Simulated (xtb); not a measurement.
The xtb input:
```
$ xtb mol.xyz --gfn 2 --opt vtight --json

# file mol.xyz
6

P     -1.05288794    -0.34689865     0.53594793
P      1.07674416     0.19108510     0.57295915
H     -1.51036173     1.03406208     0.40508441
H     -1.19855947    -0.61600780    -0.88163002
H      1.46628245    -1.03874692     0.17639273
H      1.17885055     0.72339314    -0.71041624
```

Question: Give the total energy at the end of the optimisation at the level GFN2-xTB (xtb).

Answer: -7.0714 Eh

Question: What dipole moment does GFN2-xTB give at the end of the optimisation?

Answer: 0.00 D. The optimisation leaves the gauche start and ends in the anti conformer of diphosphane, whose inversion centre makes the dipole vanish.

Question: Predict the HOMO-LUMO gap from GFN2-xTB.

Answer: 4.76 eV
